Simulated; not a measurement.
# Energy profile

The step: C₂H₁₂AlNSi₂ ([CH3][Al]([CH3])[N]([SiH3])[SiH3]) + H₂O → CH₁₀AlNOSi₂ ([CH3][Al]([OH])[N]([SiH3])[SiH3]) + CH₄; bonds formed: C2–H7; dative contacts that become bonds: Al1–O8; bonds broken: Al1–C2, H7–O8 (atoms numbered as in the saddle structure below).

| atom | x (Å) | y (Å) | z (Å) |
| --- | --- | --- | --- |
| Al1 | 0.4314 | 0.5835 | -0.3553 |
| C2 | 0.9233 | 1.5472 | 1.4701 |
| C3 | 1.9856 | 0.2912 | -1.4826 |
| N4 | -0.7231 | -0.8032 | -0.0907 |
| Si5 | -2.3352 | -0.6312 | 0.4748 |
| Si6 | -0.1399 | -2.4106 | -0.3487 |
| H7 | 0.0088 | 2.1330 | 0.4505 |
| O8 | -0.5003 | 2.1753 | -0.6214 |
| H9 | 0.2625 | 1.8662 | 2.2819 |
| H10 | 1.2849 | 0.5604 | 1.7986 |
| H11 | 1.7944 | 2.2053 | 1.4498 |
| H12 | 1.6970 | -0.0823 | -2.4703 |
| H13 | 2.6780 | -0.4392 | -1.0536 |
| H14 | 2.5442 | 1.2190 | -1.6355 |
| H15 | -2.5071 | -1.0093 | 1.9045 |
| H16 | -2.7521 | 0.8016 | 0.3562 |
| H17 | -3.2982 | -1.4370 | -0.3241 |
| H18 | -0.0950 | -2.7841 | -1.7894 |
| H19 | 1.2373 | -2.5660 | 0.2007 |
| H20 | -1.0344 | -3.3788 | 0.3492 |
| H21 | -1.4619 | 2.1590 | -0.5650 |

Electronic energies by CCSD(T) at an estimated basis limit (MP2 extrapolated from triple and quadruple zeta, plus CCSD(T) − MP2 in triple zeta), on PBE0-D4/def2-TZVP structures; C₂H₁₄AlNOSi₂, singlet; no counterpoise correction. Computed with an electronic-structure code (basis: def2-TZVPP and def2-QZVPP); correlated methods freeze the cores. Extrapolation: Hartree–Fock as exp(−7.88 √X), correlation as X^−2.97.

Q: Give the profile in kcal/mol, counted from the separated reactants. (An estimate is asked for; the value comes from the calculation.)

A: The calculation gives:
| point | kcal/mol |
| --- | --- |
| separated: C₂H₁₂AlNSi₂ (linked as [CH3][Al]([CH3])[N]([SiH3])[SiH3]; Al1, C2, C3, N4, Si5, Si6, H9, H10, H11, H12, H13, H14, H15, H16, H17, H18, H19, H20; singlet) + H₂O (H7, O8, H21; singlet) | 0.00 |
| start structure | -18.54 |
| saddle | 0.35 |
| end structure | -36.94 |
| separated: CH₁₀AlNOSi₂ (linked as [CH3][Al]([OH])[N]([SiH3])[SiH3]; Al1, C3, N4, Si5, Si6, O8, H12, H13, H14, H15, H16, H17, H18, H19, H20, H21; singlet) + CH₄ (C2, H7, H9, H10, H11; singlet) | -34.40 |

The T1 diagnostic stays at or below 0.012.

The step is the kind of ligand exchange by which a precursor binds to a hydroxyl group, or is hydrolysed, in atomic layer deposition of oxides. Here a small cluster stands in for the surface site.

For scale, one of the runs: CCSD(T)/def2-TZVPP, 446 basis functions, launched by `dft run in.yaml --threads 4 --pin off --events-out ev --progress --plain --max-ram 46080MiB --backend cuda --devices 0, --max-vram 37GiB`. Time: 41 s of wall clock on 4 CPU threads of an AMD EPYC 7R13 and a share of one NVIDIA H100; the host was shared. Peak host memory: 0.93 GiB.
